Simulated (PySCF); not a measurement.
C5H7FNP.
Z-matrix (Å and degrees, PBE0-D3(BJ)/def2-SVP geometry), rows numbered from 1:
```
C 
C   1  1.5185
N   2  1.4533  1  112.93
C   3  1.3548  2  123.62  1   -92.43
P   4  1.7294  3  114.82  2   175.55
C   5  1.7779  4   86.68  3    -0.43
F   6  1.3299  5  124.22  4   179.29
C   3  1.3690  2  122.65  1    82.11
H   1  1.1002  2  110.34  3   179.83
H   1  1.1000  2  111.09  3   -60.22
H   1  1.1001  2  110.84  3    59.85
H   2  1.0999  1  110.83  3  -120.42
H   2  1.1008  1  110.88  3   121.26
H   4  1.0912  3  118.13  2    -4.55
H   8  1.0892  3  120.79  2     5.15
```

All values: PBE0/pcSseg-1 and wB97X-D/def2-SVPD (PySCF, non-relativistic), on one gas-phase PBE0-D3(BJ)/def2-SVP geometry that isn't relaxed in the solvent. The solvent is an IEF-PCM continuum (cavity from Bondi-type radii × 1.2). Only the electrostatic response of the medium enters.

Gas phase at PBE0/pcSseg-1: HOMO -6.52 eV, LUMO -0.36 eV, dipole 4.90 D.

Problem. What does the continuum do to the energy, the frontier levels and the dipole at PBE0/pcSseg-1 in cyclohexane and chloroform?

Solution. 
```csv
solvent,ε,E(solvent) − E(gas) (kJ/mol),polarisation term (kJ/mol),distortion of the solute (kJ/mol),HOMO (eV),LUMO (eV),dipole (D)
cyclohexane,2.017,-9.61,-10.57,0.96,-6.55,-0.37,5.54
chloroform,4.711,-17.71,-21.04,3.33,-6.59,-0.40,6.09
```

The polarisation term is half the interaction of the solute with the surface charges that it induces; the rest is the cost of distorting the solute's density. The sum is the electrostatic part of solvation alone. From cyclohexane to chloroform the lowering changes by a factor 1.84, Onsager's factor (ε − 1)/(2ε + 1) by 1.76 and ε itself by 2.3.

Problem. Which radius a makes the point-dipole formula ΔE = −[(ε − 1)/(2ε + 1)]·μ²/a³ give the value in chloroform, with the gas-phase dipole?

Solution. μ = 1.928 au and |ΔE| = 0.00674 Eh give a = 3.07 Å; the farthest nucleus lies 3.68 Å from the centroid of the nuclei, so such a sphere wouldn't even hold the nuclei. The formula assumes a rigid point dipole at the centre of a sphere.

Problem. Which Hirshfeld charges (PBE0/pcSseg-1) respond most in chloroform (means over atoms taken as equivalent)?

Solution. 
```json
{"atoms": "P5", "environment": "phosphorus bonded to 2 C", "gas (e)": "-0.010", "solvent (e)": "-0.052", "change": "-0.042"}
{"atoms": "H15", "environment": "aromatic hydrogen", "gas (e)": "+0.059", "solvent (e)": "+0.070", "change": "+0.011"}
{"atoms": "H14", "environment": "aromatic hydrogen", "gas (e)": "+0.050", "solvent (e)": "+0.061", "change": "+0.011"}
{"atoms": "C6", "environment": "aromatic C–F carbon", "gas (e)": "-0.011", "solvent (e)": "-0.021", "change": "-0.010"}
{"atoms": "F7", "environment": "aryl fluorine", "gas (e)": "-0.090", "solvent (e)": "-0.100", "change": "-0.010"}
{"atoms": "H12/H13", "environment": "methylene hydrogen", "gas (e)": "+0.053", "solvent (e)": "+0.060", "change": "+0.007"}
```

Problem. Which Mayer bond orders change most in chloroform?

Solution. 
```tsv
bond	length (Å)	gas	solvent	change
N3–C4	1.355	1.220	1.237	+0.017
C2–N3	1.453	0.901	0.888	-0.013
C6–F7	1.330	0.932	0.920	-0.012
C4–P5	1.729	1.404	1.396	-0.008
P5–C6	1.778	1.214	1.207	-0.007
C8–N3	1.369	1.080	1.087	+0.007
C2–H12	1.100	0.949	0.945	-0.004
C4–H14	1.091	0.949	0.945	-0.004
```

Problem. How do the nuclear quadrupole coupling constants eQVzz/h respond in chloroform?

Solution. 
```tsv
nucleus	Q (barn)	gas (MHz)	solvent (MHz)	η gas	η solvent
14N at N3	0.02044	-2.77	-2.52	0.17	0.09
```

Gas phase at wB97X-D/def2-SVPD: HOMO -8.27 eV, LUMO 1.29 eV, dipole 4.93 D.

Problem. What does the continuum do to the energy, the frontier levels and the dipole at wB97X-D/def2-SVPD in chloroform?

Solution. 
| solvent | ε | E(solvent) − E(gas) (kJ/mol) | polarisation term (kJ/mol) | distortion of the solute (kJ/mol) | HOMO (eV) | LUMO (eV) | dipole (D) |
| --- | --- | --- | --- | --- | --- | --- | --- |
| chloroform | 4.711 | -17.83 | -21.46 | 3.63 | -8.33 | 1.26 | 6.20 |

Problem. How does the static polarisability (wB97X-D/def2-SVPD, frozen core, with the continuum's full static response) change?

Solution. 
| medium | isotropic (au) | principal values (au) | ⟨r²⟩ of the electrons (bohr²) |
| --- | --- | --- | --- |
| gas | 90.2 | 66.0, 90.3, 114.4 | 1229.7 |
| chloroform | 115.2 | 83.8, 116.5, 145.3 | 1229.7 |

The isotropic value in chloroform is 1.28 times the gas-phase one; no cavity-field correction is applied. ⟨r²⟩ is taken about the centre of nuclear charge.

wB97X-D is run here without its empirical dispersion term; that term would change no orbital, density or response property at a fixed geometry.

Wall time of the runs with 15 atoms in the input: PBE0/pcSseg-1 NMR shielding (3 runs), 40 to 59 s each; TDDFT wB97X-D/def2-SVPD (2 runs), 76 s to 5.3 min each. They ran on one thread of Arm Neoverse N1. Each time covers all that its run computed. The hosts were shared, so the times are rough.
